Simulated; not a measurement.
CH₈OSi₂, SMILES `C[SiH2]O[SiH3]`. The species carries charge 0 and has multiplicity 1.

```csv
atom,x (Å),y (Å),z (Å)
C1,-0.1768,-1.4385,1.6466
Si2,0.4939,0.0695,0.7977
O3,-0.2126,0.2120,-0.6754
Si4,-0.3084,1.0903,-2.0478
H5,-1.2583,-1.3615,1.7796
H6,0.2809,-1.5542,2.6328
H7,0.0345,-2.3387,1.0650
H8,1.9690,-0.0378,0.6216
H9,0.2071,1.2940,1.5954
H10,-1.2976,0.4450,-2.9452
H11,1.0147,1.1408,-2.7248
H12,-0.7464,2.4789,-1.7456
```

**Question.** List the harmonic frequencies (cm⁻¹, unscaled) at PBE0-D4/def2-TZVP. (Estimate.)

**Answer.** The calculation gave: 23, 42, 78, 163, 228, 501, 588, 710, 712, 736, 752, 771, 879, 929, 955, 956, 967, 999, 1121, 1278, 1444, 1449, 2201, 2204, 2219, 2222, 2240, 3051, 3135, 3142.

**Question.** Is this a minimum?

**Answer.** Yes, all 30 modes are real.

**Question.** Give the ideal-gas thermochemistry at 298.15 K and 1 bar (rigid rotor, harmonic oscillator; point group Cs, symmetry number 1).

**Answer.** Zero-point energy 219.5 kJ/mol; H(298) − E = 242.2 kJ/mol; entropy 372.2 J/(mol·K), of which translation 165.3, rotation 109.9, vibration 97.0; G(298) − E = 131.2 kJ/mol. Modes under 100 cm⁻¹ are hindered rotations or soft bends, so the harmonic entropy is rough.

**Question.** And at 400, 500, 600, 800 and 1000 K?

**Answer.** 
| T (K) | H − E (kJ/mol) | S (J/mol/K) | G − E (kJ/mol) |
| --- | --- | --- | --- |
| 400 | 255.0 | 409.0 | 91.4 |
| 500 | 269.9 | 442.2 | 48.8 |
| 600 | 286.7 | 472.8 | 3.0 |
| 800 | 324.7 | 527.3 | -97.1 |
| 1000 | 367.1 | 574.5 | -207.4 |

**Question.** Rotational constants (cm⁻¹)?

**Answer.** 0.5023, 0.06248, 0.05845.

Wall-clock times of runs on this molecule (12 atoms): PBE0-D4/def2-TZVP relaxation, 47 s; PBE0-D4/def2-TZVP vibrational analysis, 6.1 min. They ran on 2 threads (processor not recorded). The program was a development build.
